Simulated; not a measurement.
A set of 12 reactions (substitution), with CCSD(T)/CBS values in kJ/mol:

| reaction | ΔE |
| --- | --- |
| `C[SiH2]N[SiH2]F` + `N[SiH](N)O` → `CN[SiH](N)O` + `F[SiH2]N[SiH3]` | 90.6 |
| `O=C(Cl)c1ccccc1` + H–F → `O=C(F)c1ccccc1` + HCl | -13.2 |
| `C=C(C)CBr` + `[NH2][Ga]([SH])[Cl]` → `C[NH][Ga]([SH])[Cl]` + `C=CCBr` | 58.1 |
| `C[S][Cd][SH]` + `N=C(O)Cl` → `C/N=C(/O)Cl` + `[SH][Cd][SH]` | -3.0 |
| `C[SiH2]N[SiH2]F` + `[OH][Ge]([OH])([SiH3])[Cl]` → `C[O][Ge]([OH])([SiH3])[Cl]` + `F[SiH2]N[SiH3]` | 103.8 |
| `C=C(C)CBr` + NH₃ → `C=C(N)CBr` + CH₄ | 4.3 |
| `CC1C[SiH2]O1` + `OB(Br)Br` → `COB(Br)Br` + `C1C[SiH2]O1` | 70.3 |
| `C=C(C)CBr` + HI → `BrCI` + `C=CC` | 36.4 |
| `C=C(C)CBr` + `[OH][SnH2][SeH]` → `C[O][SnH2][SeH]` + `C=CCBr` | 73.4 |
| `C=C(C)CBr` + HI → `C=C(C)I` + `CBr` | 14.0 |
| `C[S][Cd][SH]` + `CB(O)S` → `COB(C)S` + `[SH][Cd][SH]` | 22.1 |
| `CC1C[SiH2]O1` + `[OH][Mg][Br]` → `C[O][Mg][Br]` + `C1C[SiH2]O1` | 80.0 |

Computed with an electronic-structure code on PBE0-D4/def2-TZVP structures; ΔE is electronic, products minus reactants. CCSD(T)/CBS adds triple-zeta CCSD(T) − MP2 to the extrapolated MP2 energy (def2 sets, frozen cores). This one scheme is used for every species. Functionals use def2-TZVPP. B3LYP here is the variant with VWN-RPA as its local correlation; programs differ in this. def2 core potentials past Kr. For Br, Cd, Ga, Ge, I, Mg, Se, Sn outer-core shells are correlated without core-valence functions, which leaves a few kJ/mol of doubt a bond. Scalar relativity is left out up to krypton. Each species was taken in one conformer, which may not be the lowest.

(1) Give the mean, mean absolute and largest difference (level minus CCSD(T)/CBS, kJ/mol) for: PBE0-D4, B3LYP-D4, ωB97X-V, ωB97M-V, PBE, r2SCAN, B3LYP, HF/def2-TZVPP, SCS-MP2/def2-TZVPP, CCSD(T)/def2-TZVPP, SCS-MP2/def2-QZVPP, HF/CBS(def2), MP2/CBS(def2), CCSD/CBS(def2). (An estimate is asked.)

The largest T1 diagnostic in the set is 0.013, for `O=C(Cl)c1ccccc1` (customary mark 0.02).

CCSD(T)/CBS is a level of theory with its own doubt, and the functionals carry their triple-zeta basis error, so these figures describe this set and don't rank the functionals.

Answers

(1) The program gave:
```json
{"level": "PBE0-D4", "mean": "-1.2", "mean absolute": "3.1", "largest": "-10.8"}
{"level": "B3LYP-D4", "mean": "-4.7", "mean absolute": "5.4", "largest": "-11.2"}
{"level": "ωB97X-V", "mean": "-3.9", "mean absolute": "5.5", "largest": "-16.7"}
{"level": "ωB97M-V", "mean": "-1.4", "mean absolute": "3.2", "largest": "-13.5"}
{"level": "PBE", "mean": "-3.8", "mean absolute": "4.5", "largest": "-15.0"}
{"level": "r2SCAN", "mean": "-1.6", "mean absolute": "3.3", "largest": "-14.5"}
{"level": "B3LYP", "mean": "-6.9", "mean absolute": "6.9", "largest": "-15.0"}
{"level": "HF/def2-TZVPP", "mean": "-9.2", "mean absolute": "11.1", "largest": "-35.9"}
{"level": "SCS-MP2/def2-TZVPP", "mean": "-1.7", "mean absolute": "2.0", "largest": "-5.2"}
{"level": "CCSD(T)/def2-TZVPP", "mean": "-1.3", "mean absolute": "3.0", "largest": "-7.0"}
{"level": "SCS-MP2/def2-QZVPP", "mean": "-0.9", "mean absolute": "1.4", "largest": "-3.9"}
{"level": "HF/CBS(def2)", "mean": "-9.6", "mean absolute": "11.1", "largest": "-35.7"}
{"level": "MP2/CBS(def2)", "mean": "3.9", "mean absolute": "5.1", "largest": "12.2"}
{"level": "CCSD/CBS(def2)", "mean": "-0.8", "mean absolute": "1.3", "largest": "-6.3"}
```

Wall times of runs on species here (2 to 14 atoms): PBE0-D4/def2-TZVPP single point (36 runs), 0.15 to 14 s each on 2 to 4 threads, plus one NVIDIA H100 GPU for 3 of the runs; CCSD(T)/def2-QZVPP single point (6 runs), 0.75 to 13 s each on 2 threads, plus one NVIDIA H100 GPU for one of the runs; wB97X-V/def2-TZVPP single point (36 runs), 0.4 to 22 s each on 2 to 4 threads, plus one NVIDIA H100 GPU for 3 of the runs; wB97M-V/def2-TZVPP single point (36 runs), 0.55 to 34 s each on 2 to 4 threads, plus one NVIDIA H100 GPU for 3 of the runs; PBE0-D4/def2-TZVP relaxation (36 runs), 0.65 s to 2.3 min each on 2 to 4 threads, plus one NVIDIA H100 GPU for 4 of the runs; PBE0-D4/def2-TZVP vibrational analysis (32 runs), 1.2 s to 7.6 min each on 2 to 4 threads, plus one NVIDIA H100 GPU for 3 of the runs. They ran on various AMD EPYC, Arm Neoverse and Intel Xeon processors (where recorded). Some hosts and some GPUs were shared, so the times are rough. The program was a development build.
